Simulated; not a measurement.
```yaml
crystal:
  periodic: [false, false, false]
  atoms:
    - {symbol: Cu, position_ang: [-0.856282, 1.489468, -0.445986]}
    - {symbol: Cu, position_ang: [-0.861291, -0.952439, 0.045747]}
    - {symbol: Cu, position_ang: [0.911614, 0.271864, 0.863878]}
    - {symbol: Cu, position_ang: [0.742519, 0.050154, -1.611547]}
    - {symbol: S, position_ang: [-1.238458, 0.776743, 1.546944]}
    - {symbol: S, position_ang: [1.301898, -1.635781, -0.399036]}
basis:
  gaussian: {orbitals: def2-TZVPD, initial_orbitals: start.molden}
total_charge: -1
magnetization: {spin_polarized: true, initial_magnetization: 1}
hamiltonian: {xc: {name: CAM-B3LYP}, dispersion: d4}
scf: {omitted_lower_state_checks: [starts]}
output: {orbitals: {seedname: orbitals}}
```

The file start.molden holds the orbitals of an earlier run on this structure, at another level or in another basis.

```sh
$ dft run in.yaml --threads 4 --pin off --events-out ev --progress --plain --max-ram 4787MiB
```

(1) Does this run fit into the memory that it is given?

## Answers

(1) No. It has 284 basis functions, and the program plans for 7 GiB where 5 GiB are given.

The CAM-B3LYP-D4/def2-TZVPD single point behind this (6 atoms in its input) lasted 3.6 s of wall time on 4 threads of Arm Neoverse V2. The host was shared, and the program was a development build.
